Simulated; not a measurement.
Ionisation ladder of actinium, from Ac I to Ac XXII. Each ion is in the ground configuration listed by NIST, and IE = E(next ion) - E(this ion). Method: Dirac Kohn-Sham, PBE, spin-unpolarised, spherical densities, point nucleus; open shells are shared between the two j in proportion to 2j + 1; computed with a radial shooting solver on a logarithmic mesh with Libxc functionals.

species        configuration  E (hartree)  IE, Delta-SCF (eV)  -e(HOMO) (eV)   HOMO  IE, NIST (eV)       kind  error (eV)
Ac I            [Rn] 6d1 7s2  -25786.0825               5.109          2.101  6d5/2          5.380       exp.      -0.272
Ac II               [Rn] 7s2  -25785.8948              11.918          9.258  7s1/2          11.75  semi-emp.      +0.168
Ac III              [Rn] 7s1  -25785.4568              17.501         14.640  7s1/2          17.44  semi-emp.      +0.065
Ac IV                   [Rn]  -25784.8137              47.277         39.327  6p3/2             45  semi-emp.      +2.477
Ac V                [Hg] 6p5  -25783.0763              58.796         50.446  6p3/2             55     theory      +3.796
Ac VI               [Hg] 6p4  -25780.9155              70.742         62.015  6p3/2             67     theory      +3.742
Ac VII              [Hg] 6p3  -25778.3158              83.066         73.980  6p3/2             79     theory      +4.066
Ac VIII             [Hg] 6p2  -25775.2632              95.729         86.296  6p3/2             99     theory      -3.171
Ac IX               [Hg] 6p1  -25771.7452              108.71         98.933  6p3/2            114     theory        -5.2
Ac X                    [Hg]  -25767.7502              148.07         140.45  6s1/2            144     theory        +4.2
Ac XI     [Xe] 4f14 5d10 6s1  -25762.3086              163.52         155.75  6s1/2            161     theory        +2.4
Ac XII        [Xe] 4f14 5d10  -25756.2995              236.40         222.03  5d5/2            233     theory        +3.4
Ac XIII        [Xe] 4f14 5d9  -25747.6119              260.17         245.44  5d5/2            255     theory        +5.2
Ac XIV         [Xe] 4f14 5d8  -25738.0510              284.43         269.36  5d5/2            279     theory        +5.4
Ac XV          [Xe] 4f14 5d7  -25727.5984              309.18         293.78  5d5/2            305     theory        +4.2
Ac XVI         [Xe] 4f14 5d6  -25716.2363              334.39         318.65  5d5/2            330     theory        +4.4
Ac XVII        [Xe] 4f14 5d5  -25703.9478              360.04         343.99  5d5/2            355     theory        +5.0
Ac XVIII       [Xe] 4f14 5d4  -25690.7166              386.12         369.75  5d5/2            390     theory        -3.9
Ac XIX         [Xe] 4f14 5d3  -25676.5270              412.61         395.93  5d5/2            416     theory        -3.4
Ac XX          [Xe] 4f14 5d2  -25661.3639              439.49         422.52  5d5/2            444     theory        -4.5
Ac XXI         [Xe] 4f14 5d1  -25645.2129              466.76         449.49  5d5/2            470     theory        -3.2
Ac XXII            [Xe] 4f14  -25628.0599              609.71         577.14  5p3/2            610     theory        -0.3

Reference values: NIST Atomic Spectra Database (exp. = measured, semi-emp. = semi-empirical, theory = theoretical value adopted there). Errors are taken from the NIST values before rounding. The ionisation energy per charge of the ion left behind rises most, in proportion, at Ac IV ([Rn]), from 5.834 to 11.819 eV. Against the entries that are not theoretical the mean signed error is +0.6 % and the largest +5.5 %. Spin polarisation and multiplet splitting are left out, so open shells lie too high by an amount that depends on their filling. Sharing an open shell by 2j + 1 raises it above the true ground level by a part of the spin-orbit splitting, which enters the differences from NIST.

Beside tabulated values, note that spin-unpolarised runs miss the spin-polarisation part of the exchange energy of open shells.

Time and hardware: 23 timed runs behind this needed 0.19 to 0.27 s of wall time each (median 0.22 s), on one thread (processor not recorded).
